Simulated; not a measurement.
The gradient vanishes at this geometry of Cu2Br2.

```xyz
4

Cu    -1.0124     0.0000    -1.3069
Cu    -1.0124     0.0000     1.3069
Br     1.0124     0.0000    -2.2329
Br     1.0124     0.0000     2.2329
```
Charge 0, spin multiplicity 1.

### Question
A frequency calculation with B3LYP (VWN5)-D3(BJ)/def2-TZVP, restricted as run follows. What does it show?

### Answer
Saddle of order 2, 54i, 46i cm⁻¹. Modes (cm⁻¹): 54i, 46i, 32, 111, 288, 290. The lowest imaginary mode moves mainly Cu1, Cu2, Br3, Br4. Stepping along it and relaxing lowers the energy by 2.09 eV: the atoms rearrange to a network that is planar, 4 bonds (2 Br with 2 neighbours, 2 Cu with 2 neighbours), and the point group is then D2h (minimum). The finite-difference Hessian keeps the D3 coordination weights fixed.
